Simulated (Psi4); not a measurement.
The Psi4 input:
```
memory 2 GB

molecule mol {
0 1
  Si    1.548035    0.447802    0.192589
  F     2.884084   -0.256207   -0.375800
  C     0.068446   -0.559519   -0.415037
  Si   -1.619576    0.075992    0.150306
  F    -2.742396   -0.905167   -0.466663
  H     1.581192    1.792036   -0.364008
  H     1.702781    0.404989    1.639001
  H     0.185553   -1.593653   -0.085128
  H     0.086801   -0.592335   -1.506146
  H    -1.941145    1.385176   -0.397882
  H    -1.804610   -0.021514    1.590479
}

set basis def2-svpd
set reference rhf

energy('scf')
print_variables()
```

**Question.** What does this run give for the total energy, number of basis functions, nuclear repulsion energy, dipole moment?

**Answer.** 
```
Property                          Value
-------------------------  ------------
total energy               -817.8818 Eh
number of basis functions           162
nuclear repulsion energy    290.5039 Eh
dipole moment                    1.52 D
```
